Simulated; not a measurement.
Reactions of C₃H₄BF (`C#CB(C)F`).

Isolated molecules relaxed with PBE0-D4/def2-TZVP; ΔE leaves out vibrations. CBS: MP2 limit from def2 TZ/QZ plus the TZ coupled-cluster correction, frozen cores. This one scheme is used for every species, atoms too. No spin–orbit coupling; open shells (•) take unrestricted orbitals. Spin–orbit coupling would lower the free atoms: a little for B, C, F. Each species was taken in one conformer, which may not be the lowest.

(1) Order these by ΔE at CCSD(T)/CBS, lowest first. (Estimate.)
A. `C#CB(C)F` + `N=CO` → `C#COC=N` + `CBF`
B. `C#CB(C)F` + H₂O → `C#CB(O)F` + CH₄
C. `C#CB(C)F` + CH₄ → `C#CB(C)C` + H–F
D. `C#CB(C)F` → B• + 3 C• + F• + 4 H•
E. `C#CB(C)F` → `C#CBF` + `[CH2]` (triplet)
F. `C#CB(C)F` + CH₃OH → `COB(C)F` + `C#C`

Largest T1 diagnostic: 0.015, for `C#COC=N`.

Answers

(1) B (-31.6 kcal/mol), F (-23.0 kcal/mol), C (+32.9 kcal/mol), A (+39.4 kcal/mol), E (+117.4 kcal/mol), D (+951.9 kcal/mol).

Wall times of runs on species here: PBE0-D4/def2-TZVP vibrational analysis (14 runs), 0.8 s to 3.7 min each. They ran on 2 to 4 threads of various AMD EPYC and Arm Neoverse processors (where recorded). Some shared hosts; development build.
